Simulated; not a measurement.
Breaking the Al1–H4 bond in Al2Br2H4 (SMILES [AlH2][Br].[AlH2][Br]) (multiplicity 1 held, fragments rigid). Energies count from the point at 1.566 Å.
Geometry at that point (charge 0, multiplicity 1):
```json
[
 {"atom": "Al", "x (Å)": "1.7122", "y (Å)": "0.0132", "z (Å)": "-0.0090"},
 {"atom": "Al", "x (Å)": "-1.7122", "y (Å)": "-0.0133", "z (Å)": "-0.0124"},
 {"atom": "Br", "x (Å)": "-0.0139", "y (Å)": "1.7980", "z (Å)": "-0.0054"},
 {"atom": "H", "x (Å)": "2.4186", "y (Å)": "0.0267", "z (Å)": "1.3889"},
 {"atom": "H", "x (Å)": "2.3937", "y (Å)": "0.0103", "z (Å)": "-1.4194"},
 {"atom": "Br", "x (Å)": "0.0139", "y (Å)": "-1.7979", "z (Å)": "0.0153"},
 {"atom": "H", "x (Å)": "-2.4214", "y (Å)": "-0.0107", "z (Å)": "1.3842"},
 {"atom": "H", "x (Å)": "-2.3908", "y (Å)": "-0.0267", "z (Å)": "-1.4241"}
]
```

Signs of static correlation in def2-SVP, with CASSCF(2,2), from runs.

```tsv
R (Å)	T1 of restricted CCSD	⟨S²⟩ of UHF	largest double amplitude of restricted CCSD	weight of the CASSCF reference in MRCISD	CASSCF natural occupations
1.253	0.008	0.000	0.018	0.865	1.99 0.01
1.410	0.008	0.000	0.018	0.865	1.98 0.02
1.566	0.008	0.000	0.023	0.865	1.98 0.02
1.723	0.009	0.000	0.029	0.865	1.97 0.03
1.880	0.009	0.000	0.053	0.865	1.96 0.04
2.115	0.010	0.000	0.058	0.865	1.93 0.07
2.349	0.012	0.130	0.149	0.866	1.89 0.11
2.741	0.019	0.666	?	0.866	1.79 0.21
3.133	0.029	0.873	0.394	0.866	1.63 0.37
3.602	0.044	0.962	0.573	0.866	1.41 0.59
4.229	0.060	0.994	?	0.866	1.20 0.80
5.012	0.068	1.002	0.934	0.866	1.07 0.93
```

Question: Fill in the missing entries.

Answer: 
- 2.741, largest double amplitude of restricted CCSD: 0.262
- 4.229, largest double amplitude of restricted CCSD: 0.783

Doubts at one or more of the structures used: a restricted determinant that unrestricted orbitals would lower (R-CCSD(T)/def2-SVP); other coupled-cluster roots lie near (R-CCSD(T)/def2-SVP); T1 above 0.05 (R-CCSD(T)/def2-SVP, U-CCSD(T)/def2-SVP); a spin-contaminated determinant (U-CCSD(T)/def2-SVP).
